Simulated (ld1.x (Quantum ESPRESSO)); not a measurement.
Pseudopotential generation for Tb: TM, PBE, fully relativistic.

The input file (ld1.x (Quantum ESPRESSO) 7.5):

```
&input
   title='Tb', zed=65., rel=2, dft='PBE', iswitch=3,
   config='[Xe] 4f9 5d0 6s2 6p0', rel_dist='average',
   nld=7, rlderiv=2.50, eminld=-5.0, emaxld=5.0, deld=0.02
 /
 &inputp
   pseudotype=2, tm=.true., lloc=1,
   nlcc=.true., new_core_ps=.true., rcore=0.35,
   file_pseudopw='Tb.UPF', file_wfcaegen='ae.wfc', file_wfcncgen='nc.wfc', file_beta='beta', file_chi='chi'
 /
4
5S  1  0   2.00   0.00  1.90  1.90  0.0
5D  3  2   0.00   0.00  2.30  2.30  0.0
4F  4  3   9.00   0.00  0.70  0.70  0.0
5P  2  1   6.00   0.00  1.55  1.55  0.0
 &test
   configts(1)='4f9 5s2 5p6 5d0 6s2 6p0'
 /
```

Command:

```bash
ld1.x < Tb.in > Tb.out
```

Resulting log (shortened: banner, matrices, multipoles, cross overlaps and the repeated all-electron block are left out):

```
[... start of the log left out ...]
     Fully relativistic calculation: |psi|^2

     Wfc 5S LC norm =  0.99973040 SC norm =  0.00026934 missing  0.00000026

     Wfc 5D LC norm =  0.99995204 SC norm =  0.00004738 missing  0.00000059

     Wfc 5D LC norm =  0.99995659 SC norm =  0.00003689 missing  0.00000652

     Wfc 4F LC norm =  0.99946380 SC norm =  0.00053620 missing  0.00000000

     Wfc 4F LC norm =  0.99947751 SC norm =  0.00052183 missing  0.00000066

      Wfc   5S  rcut= 1.917  Using Troullier-Martins method

      Wfc   5D  rcut= 2.283  Using Troullier-Martins method

      Wfc   5D  rcut= 2.283  Using Troullier-Martins method

      Wfc   4F  rcut= 0.705  Using Troullier-Martins method

      Wfc   4F  rcut= 0.705  Using Troullier-Martins method

     ------------------- End of pseudopotential generation -------------------

 classical turning point too close to mesh           4           3           3
 classical turning point too close to mesh           4           3          -4
 classical turning point too close to mesh           5           2           2
 classical turning point too close to mesh           5           2          -3
     Computing logarithmic derivative in   2.50774

 %%%%%%%%%%%%%%%%%%%%%%%%%%%%%%%%%%%%%%%%%%%%%%%%%%%%%%%%%%%%%%%%%%%%%%%%%%%%%%
     Error in routine run_pseudo (1):
     Errors in PS-KS equation
 %%%%%%%%%%%%%%%%%%%%%%%%%%%%%%%%%%%%%%%%%%%%%%%%%%%%%%%%%%%%%%%%%%%%%%%%%%%%%%

     stopping ...
```

The run stopped because the pseudo-atom solver did not find the valence states with the expected number of nodes, which is the usual sign of a ghost state.

The run took about 1.1 s on one core of a shared server CPU.
